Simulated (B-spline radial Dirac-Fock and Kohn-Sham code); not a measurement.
# Auger decay of the N2 hole in Pa⁴⁺

System: protactinium as Pa⁴⁺, configuration 1s2 2s2 2p6 3s2 3p6 3d10 4s2 4p6 4d10 4f14 5s2 5p6 5d10 5f1 6s2 6p6.

Input file task.json (cfg lists n, l and occupation; rrms is the nuclear radius in fm):

```json
{"items": [{
  "Z": 91,
  "q": 4,
  "cfg": [[1, 0, 2], [2, 0, 2], [2, 1, 6], [3, 0, 2], [3, 1, 6], [3, 2, 10], [4, 0, 2], [4, 1, 6], [4, 2, 10], [4, 3, 14], [5, 0, 2], [5, 1, 6], [5, 2, 10], [5, 3, 1], [6, 0, 2], [6, 1, 6]],
  "A": 231,
  "rrms": 5.6995,
  "do": ["binding", "quiet", "decay"],
  "holes": ["K", "L1", "L2", "L3", "M1", "M2", "M3", "M4", "M5", "N1", "N2", "N3", "N4", "N5", "N6", "N7"]
}]}
```

Command: `python xray_run.py task.json out`

The computed values come from a B-spline atomic structure program: independent-particle rates on relativistic LDA orbitals of the hole state (multipoles up to L = 3, Coulomb Auger matrix elements, transition energies from Dirac-Fock). Kinetic energies are configuration averages from the vacuum level; the two-hole energies are estimated from single-hole states.

```csv
transition,kinetic energy (eV),width (meV),share (%)
N2-N4N6,26.19,1300,9.9
N2-N4N7,32.84,3120,23.8
N2-N3O4,48.40,225,1.7
N2-N3O5,56.50,353,2.7
N2-N5N6,63.42,699,5.3
N2-N5N7,75.82,194,1.5
N2-N4O1,91.06,737,5.6
N2-N4O2,156.9,593,4.5
N2-N5O2,196.6,484,3.7
N2-N4O3,208.5,752,5.7
N2-N4O4,309.4,413,3.1
N2-N4O5,316.8,617,4.7
N2-N6N7,416.3,221,1.7
N2-N6O2,540.9,397,3.0
N2-N7O2,550.6,611,4.7
N2-N7O4,703.0,253,1.9
```

Coster-Kronig rates are the weakest part of this model and often come out 1.5 to 2.5 times too large. Super-Coster-Kronig decay this fast strains the one-particle picture, and such widths tend to come out too large. The listed channels hold 84 % of the non-radiative rate. Summed by principal shells, of 13.1 eV in all: NNO 47.8 %, NNN 42.6 %, NNP 6.2 %, NOO 2.8 %, NOP 0.6 %.
